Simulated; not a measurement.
**Question.** Name a neutral molecule of C, O, Si and H with HOMO energy (ωB97M-V/def2-TZVPP) between -9.90 and -9.60 eV and HOMO energy (PBE0/def2-TZVPP) between -7.70 and -7.40 eV (PBE0-D4/def2-TZVP geometry).

**Answer.** `[SiH3]C1O[SiH2]O1` (-9.77 eV, -7.49 eV); `O=C1O[SiH2]1` (-9.71 eV, -7.49 eV); `C#CC(=O)[SiH3]` (-9.85 eV, -7.50 eV); `OC[SiH2]O` (-9.82 eV, -7.46 eV); `C#C[SiH2]CO` (-9.88 eV, -7.55 eV); `OCOC[SiH3]` (-9.81 eV, -7.48 eV). Other molecules can fit too; these were computed, each in one conformer that needn't be the lowest.

Wall times of runs on species here: PBE0-D4/def2-TZVP vibrational analysis (4 runs), 56 s to 3 min each. They ran on 2 to 4 threads of Arm Neoverse V1 or virtual AMD Turin. Shared hosts; development build.
